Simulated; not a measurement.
Correlation energies from several functionals, in hartree. Species: Ge28+ [He] 2s2; Bk4+ [Rn] 5f7. Calculated with a radial shooting solver on a logarithmic mesh with Libxc functionals: non-relativistic Kohn-Sham, PBE, spin-polarised, spherical densities, point nucleus. Every spin shell is full or empty, so the densities are truly spherical. Functionals are evaluated on that one density, not self-consistently.

[
 {"functional": "PW92", "Ge28+": "-0.46936", "Bk4+": "-10.085"},
 {"functional": "VWN5", "Ge28+": "-0.47112", "Bk4+": "-10.125"},
 {"functional": "PZ", "Ge28+": "-0.47030", "Bk4+": "-10.089"},
 {"functional": "Wigner", "Ge28+": "-0.22100", "Bk4+": "-4.9893"},
 {"functional": "PBE", "Ge28+": "-0.11144", "Bk4+": "-6.0073"},
 {"functional": "PBEsol", "Ge28+": "-0.14086", "Bk4+": "-6.6990"},
 {"functional": "TPSS", "Ge28+": "-0.11373", "Bk4+": "-6.0045"},
 {"functional": "SCAN", "Ge28+": "-0.11981", "Bk4+": "-6.0564"},
 {"functional": "Tao-Mo", "Ge28+": "-0.089997", "Bk4+": "-5.8939"}
]

Of two timed runs behind this, the shorter took 0.06 s of wall time and the longer 0.27 s, on one thread (processor not recorded).
